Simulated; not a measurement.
The numbers below are computed, except where a source is named.
Kinetic energies: the exact non-interacting value of the Kohn-Sham orbitals and orbital-free approximations, in hartree. Species: H 1s1; K [Ar] 4s1; Mc [Rn] 5f14 6d10 7s2 7p3; Bh [Rn] 5f14 6d5 7s2; Rf3+ [Rn] 5f14 7s1. Level of theory: non-relativistic Kohn-Sham, r2SCAN, spin-polarised, spherical densities, point nucleus; meta-GGA in the generalised Kohn-Sham scheme (a radial shooting solver on a logarithmic mesh with Libxc functionals). Every spin shell is full or empty, so the densities are truly spherical. Functionals are evaluated on that one density, not self-consistently.

| functional | H | K | Mc | Bh | Rf3+ |
|---|---|---|---|---|---|
| exact | 0.500173 | 599.263 | 43583.2 | 36733.7 | 34334.5 |
| Thomas-Fermi | 0.45696 | 557.54 | 41797 | 35197 | 32884 |
| TF + vW | 0.95714 | 902.41 | 55452 | 46987 | 44012 |
| TF + vW/5 | 0.55700 | 626.52 | 44528 | 37555 | 35110 |
| LC94 | 0.51018 | 600.20 | 43601 | 36752 | 34351 |
| APBEK | 0.50948 | 600.92 | 43606 | 36757 | 34356 |
| revAPBEK | 0.51394 | 602.85 | 43655 | 36800 | 34397 |
| Perdew 92 | 0.51265 | 595.94 | 43317 | 36509 | 34123 |
| PG1 | 0.77425 | 737.07 | 48290 | 40814 | 38191 |
| DePristo-Kress | 0.51279 | 599.75 | 43496 | 36665 | 34270 |
| Ernzerhof | 0.53146 | 599.13 | 43389 | 36572 | 34183 |

Cost: 5 timed runs behind this needed 0.05 to 0.37 s of wall time each (median 0.31 s), on one thread of Arm Neoverse V2. The hosts were shared, so the times are rough.
